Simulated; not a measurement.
Results of a calculation; reference values are marked as such.
Md XXIX, 73 electrons, occupied as [Xe] 4f14 5d4 5f1 (not the ground configuration). Level of theory: Dirac Kohn-Sham, PBE, spin-unpolarised, spherical densities, finite nucleus; open shells are shared between the two j in proportion to 2j + 1; Fermi nuclear charge, rms radius 5.89 fm (estimated from 0.836 A^(1/3) + 0.57 fm) (a radial shooting solver on a logarithmic mesh with Libxc functionals).

Spin-orbit splittings of the eigenvalues, e(l+1/2) - e(l-1/2), with zeta = 2 splitting/(2l+1) and mean radii in bohr:

| shell | occ. | splitting (eV) | zeta (eV) | <r> j=l-1/2 | <r> j=l+1/2 |
|---|---|---|---|---|---|
| 2p | 6 | 6159 | 4106 | 0.03877 | 0.05030 |
| 3p | 6 | 1456 | 970.5 | 0.1187 | 0.1393 |
| 3d | 10 | 277.8 | 111.1 | 0.1194 | 0.1253 |
| 4p | 6 | 401.5 | 267.7 | 0.2699 | 0.3082 |
| 4d | 10 | 71.46 | 28.58 | 0.3009 | 0.3116 |
| 4f | 14 | 20.29 | 5.796 | 0.2920 | 0.2970 |
| 5p | 6 | 120.4 | 80.27 | 0.5446 | 0.6067 |
| 5d | 4 | 20.75 | 8.301 | 0.6319 | 0.6484 |
| 5f | 1 | 5.335 | 1.524 | 0.6914 | 0.6984 |

The run behind this took 0.15 s of wall time on one thread (processor not recorded).
